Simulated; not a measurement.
Reactions of `[OH][In]([Cl])[Cl]`.

Gas-phase electronic energies from the program, PBE0-D4/def2-TZVP geometries. CCSD(T)/CBS is the MP2 limit (def2-TZVPP, def2-QZVPP) plus CCSD(T) − MP2 in def2-TZVPP, frozen cores. This one scheme is used for every species. Functionals use def2-TZVPP. def2 core potentials past Kr. For Br, Ga, In outer-core shells are correlated without core-valence functions, which leaves a few kJ/mol of doubt a bond. Scalar relativity is left out up to krypton. One conformer a species, not always the lowest.

| reaction | CCSD(T)/CBS(def2) (kJ/mol) |
| --- | --- |
| `[OH][In]([Cl])[Cl]` + `C#C` → `C#[C][In]([Cl])[Cl]` + H₂O | -4 |
| `[OH][In]([Cl])[Cl]` + NH₃ → `[NH2][In]([Cl])[Cl]` + H₂O | 8 |
| `[OH][In]([Cl])[Cl]` + HBr → `[Cl][In]([Cl])[Br]` + H₂O | -105 |
| `[OH][In]([Cl])[Cl]` + `OB([SiH3])Cl` → `[SiH3][In]([Cl])[Cl]` + `OB(O)Cl` | ? |
| `[OH][In]([Cl])[Cl]` + `O[SiH3]` → `[SiH3][O][In]([Cl])[Cl]` + H₂O | -19 |
| `[OH][In]([Cl])[Cl]` + `[SH][Ga]([SH])[SH]` → `[SH][In]([Cl])[Cl]` + `[OH][Ga]([SH])[SH]` | ? |

Task: Fill in the missing values. (Estimate.)

Result: Computed: `[OH][In]([Cl])[Cl]` + `OB([SiH3])Cl` → `[SiH3][In]([Cl])[Cl]` + `OB(O)Cl`: -165.8 kJ/mol; `[OH][In]([Cl])[Cl]` + `[SH][Ga]([SH])[SH]` → `[SH][In]([Cl])[Cl]` + `[OH][Ga]([SH])[SH]`: -31.9 kJ/mol.

Largest T1 diagnostic: 0.014, for `[OH][In]([Cl])[Cl]`.

Wall-clock times of runs on species here (2 to 8 atoms): PBE0-D4/def2-TZVPP single point (16 runs), 0.2 to 10 s each; PBE0-D4/def2-TZVP vibrational analysis (16 runs), 0.8 s to 4 min each. They ran on 2 to 4 threads of various AMD EPYC and Arm Neoverse processors (where recorded). Some hosts were shared, so the times are rough. The program was a development build.
